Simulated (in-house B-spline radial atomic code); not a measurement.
U⁶⁺. Computed with a B-spline radial atomic code. Model: all-electron spherical atom, spin shells full or empty, radial basis limit, no spin-orbit coupling, Breit or QED, empty-state partial waves extrapolated as (l+1/2)^-4, RPA, G0W0 and static COHSEX of the highest shell as one setting changes (uncorrelated shells keep exact exchange).

Without the two-electron picture change, core correlation of heavy ions comes too large.

Given: element U; charge 6; filled core Xe; hamiltonian one-electron scalar X2C; mean-field start PBE; highest l of empty states 9; nuclear rms radius 5.8571 fm; highest mean-field shell 6p.

Shell: 4f 7 7, 5d 5 5, 6s 1 1, 6p 3 3 (electrons up and down).

```json
{"natural log step of frequency grid": "0.25", "RPA correlation energy (hartree)": "-7.9725", "G0W0 level (eV)": "-93.102", "G0W0 minus most complete (meV)": "0", "RPA minus most complete (millihartree)": "0", "linearised minus solved G0W0 (meV)": "-76.7"}
{"natural log step of frequency grid": "0.4", "RPA correlation energy (hartree)": "?", "G0W0 level (eV)": "?", "G0W0 minus most complete (meV)": "?", "RPA minus most complete (millihartree)": "?", "linearised minus solved G0W0 (meV)": "?"}
{"natural log step of frequency grid": "0.6", "RPA correlation energy (hartree)": "?", "G0W0 level (eV)": "?", "G0W0 minus most complete (meV)": "?", "RPA minus most complete (millihartree)": "?", "linearised minus solved G0W0 (meV)": "?"}
{"natural log step of frequency grid": "0.9", "RPA correlation energy (hartree)": "-7.9726", "G0W0 level (eV)": "-93.102", "G0W0 minus most complete (meV)": "-0.1", "RPA minus most complete (millihartree)": "-0.1", "linearised minus solved G0W0 (meV)": "-76.7"}
{"natural log step of frequency grid": "1.3", "RPA correlation energy (hartree)": "-7.9735", "G0W0 level (eV)": "-93.101", "G0W0 minus most complete (meV)": "0.7", "RPA minus most complete (millihartree)": "-1", "linearised minus solved G0W0 (meV)": "-75.5"}
{"natural log step of frequency grid": "1.8", "RPA correlation energy (hartree)": "-7.947", "G0W0 level (eV)": "-93.105", "G0W0 minus most complete (meV)": "-3.6", "RPA minus most complete (millihartree)": "25.5", "linearised minus solved G0W0 (meV)": "-76.4"}
{"natural log step of frequency grid": "2.5", "RPA correlation energy (hartree)": "-8.0006", "G0W0 level (eV)": "-93.115", "G0W0 minus most complete (meV)": "-13.3", "RPA minus most complete (millihartree)": "-28.1", "linearised minus solved G0W0 (meV)": "-73.9"}
{"natural log step of frequency grid": "3.5", "RPA correlation energy (hartree)": "-8.0184", "G0W0 level (eV)": "-93.289", "G0W0 minus most complete (meV)": "-187.6", "RPA minus most complete (millihartree)": "-45.9", "linearised minus solved G0W0 (meV)": "-86.2"}
```

What follows for natural log step of frequency grid = 0.4?

RPA correlation energy -7.9725 hartree; G0W0 level -93.102 eV; G0W0 minus most complete 0 meV; RPA minus most complete 0 millihartree; linearised minus solved G0W0 -76.7 meV.

What follows for natural log step of frequency grid = 0.6?

RPA correlation energy -7.9725 hartree; G0W0 level -93.102 eV; G0W0 minus most complete 0 meV; RPA minus most complete 0 millihartree; linearised minus solved G0W0 -76.7 meV.

Time and hardware: 8 timed runs behind this needed 1.2 to 5.5 s of wall time each (median 2 s), on one thread of Intel Xeon 6975P-C (Granite Rapids). The hosts were shared with other jobs, which can slow a run.
